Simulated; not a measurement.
Coulomb parameter of the 6d shell of the dubnium ion Db2+ in the model configuration [Rn] 5f14 6d1 7s1 7p1, as a second difference U = [E(n + 1) + E(n - 1) - 2 E(n)] / (1)^2 with all orbitals relaxed. "Bare": the charge of the atom changes with n. "Screened": the 7p shell takes up the change at fixed total charge, which measures U(6d,6d) + U(7p,7p) - 2 U(6d,7p). Calculated with a radial shooting solver on a logarithmic mesh with Libxc functionals: scalar-relativistic Kohn-Sham, r2SCAN, spin-unpolarised, spherical densities, finite nucleus; meta-GGA in the generalised Kohn-Sham scheme; Fermi nuclear charge, rms radius 5.96 fm (estimated from 0.836 A^(1/3) + 0.57 fm).

case                 configuration  E - E(n) (eV)
start        [Rn] 5f14 6d1 7s1 7p1          0.000
bare +1      [Rn] 5f14 6d2 7s1 7p1        -16.504
bare -1          [Rn] 5f14 7s1 7p1         26.109
screened +1      [Rn] 5f14 6d2 7s1         -6.643
screened -1      [Rn] 5f14 7s1 7p2          7.609

U(bare) = 9.605 eV, U(screened by 7p) = 0.967 eV, against the Slater integral F0(6d,6d) = 11.783 eV with frozen orbitals.

Cost: 5 timed runs behind this took 0.18 to 0.2 s of wall time each (median 0.19 s), on one thread (processor not recorded).
